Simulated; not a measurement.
Task: Isoelectronic series with 73 electrons, all held in the configuration [Xe] 4f14 5d3 6s2, which need not be the ground one along the series. Calculated with a radial shooting solver on a logarithmic mesh with Libxc functionals: scalar-relativistic Kohn-Sham, BLYP, spin-polarised, spherical densities, finite nucleus; open shells are filled with parallel spins first (spin-orbit coupling, left out, can overturn this in heavy ions); Fermi nuclear charge, rms radius of each element as measured or else 0.836 A^(1/3) + 0.57 fm. Total energies (hartree) and orbital eigenvalues (eV) (* marks an orbital that is empty in some or all of the ions):

| ion | E (hartree) | 5d down* | 5d up | 6s down | 6s up |
|---|---|---|---|---|---|
| Ta | -15603.2569 | -2.5552 | -3.9430 | -4.7479 | -5.6278 |
| W+ | -16140.6644 | -12.3293 | -14.0427 | -12.4525 | -13.4336 |
| Re2+ | -16689.3503 | -24.6108 | -26.5736 | -21.8649 | -22.9292 |
| Os3+ | -17249.3259 | -38.8853 | -41.0598 | -32.6943 | -33.8325 |
| Ir4+ | -17820.7499 | -54.8994 | -57.2624 | -44.7958 | -46.0026 |
| Pt5+ | -18403.6248 | -72.5045 | -75.0403 | -58.0835 | -59.3555 |
| Au6+ | -18998.0938 | -91.6038 | -94.3011 | -72.5015 | -73.8364 |
| Hg7+ | -19604.2200 | -112.1300 | -114.9803 | -88.0110 | -89.4074 |
| Tl8+ | -20222.1573 | -134.0336 | -137.0301 | -104.5846 | -106.0415 |
| Pb9+ | -20851.9758 | -157.2768 | -160.4141 | -122.2020 | -123.7187 |
| Bi10+ | -21493.8261 | -181.8299 | -185.1037 | -140.8484 | -142.4245 |
| At12+ | -22814.1609 | -234.7755 | -238.3118 | -181.1884 | -182.8829 |
| Rn13+ | -23492.5454 | -263.1332 | -266.7966 | -202.8663 | -204.6199 |
| Fr14+ | -24183.8402 | -292.7278 | -296.5160 | -225.5488 | -227.3617 |

Estimate the row of Po11+.

Result: E (hartree) -22147.7825; 5d down* -207.6694; 5d up -211.0760; 6s down -160.5127; 6s up -162.1480.

Cost: 15 timed runs behind this needed 0.28 to 0.3 s of wall time each (median 0.28 s), on one thread (processor not recorded).
